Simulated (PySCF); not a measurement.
C7H15PS.
Numbering: `[CH3:1][P@H:2](=[S:3])[CH:4]1[CH2:5][CH2:6][CH2:7][CH2:8][CH2:9]1`

Definitions: NICS(0) = −σiso at the ring centroid; NICS(1) = −σiso and NICS(1)zz = −σzz at ±1 Å along the ring normal z. Level: GIAO PBE0/pcSseg-1 (PySCF, non-relativistic, gas phase) on the GFN2-xTB geometry, one conformer.

Ring bond lengths (Å), with Mayer bond orders in brackets: C4–C5 1.525 (0.98), C5–C6 1.526 (1.05), C6–C7 1.526 (1.04), C7–C8 1.526 (1.04), C8–C9 1.525 (1.05), C9–C4 1.527 (1.00).

What do the NICS probes read (ppm)?

| ring | type | NICS(0) | NICS(1), two faces | NICS(1)zz, two faces | rms pucker (Å) | centre to ring atoms, mean (Å) |
| --- | --- | --- | --- | --- | --- | --- |
| C4–C5–C6–C7–C8–C9 | 6-membered carbocycle; formal bonds all single | -2.7 | -2.8 / -2.4 | 3.4 / 2.9 | 0.24 | 1.47 |

What do they say, and how far can they be read as aromaticity?

- C4–C5–C6–C7–C8–C9: mean NICS(1)zz 3.1 ppm, deshielded. C4, C5, C6, C7, C8, C9 have four or more neighbours; no verdict on aromaticity is drawn.

How shielded are the nuclei of the rings and their hydrogens (means over atoms taken as equivalent)?

```csv
atoms,environment,σ isotropic (ppm)
C4,sp3 carbon bound to phosphorus,142.9
C5,ring CH2 carbon,162.4
C6,ring CH2 carbon,157.6
C7,ring CH2 carbon,157.5
C8,ring CH2 carbon,157.1
C9,ring CH2 carbon,156.3
H on C4,methine hydrogen,30.40
H on C5,methylene hydrogen,30.39
H on C5,methylene hydrogen,29.87
H on C6,methylene hydrogen,29.83
H on C6,methylene hydrogen,30.54
H on C7,methylene hydrogen,30.00
H on C7,methylene hydrogen,30.47
H on C8,methylene hydrogen,29.82
```

The list is cut; further classes of hydrogen are left out.

Rough CPU time on one thread of a shared machine: about 2.6 min (grids of density and orbitals included). This is the whole shielding run at PBE0/pcSseg-1, SCF included.

Timing: the PBE0/pcSseg-1 NMR shielding run behind this (24 atoms in its input) took 2.6 min (wall time) on one thread (processor not recorded).
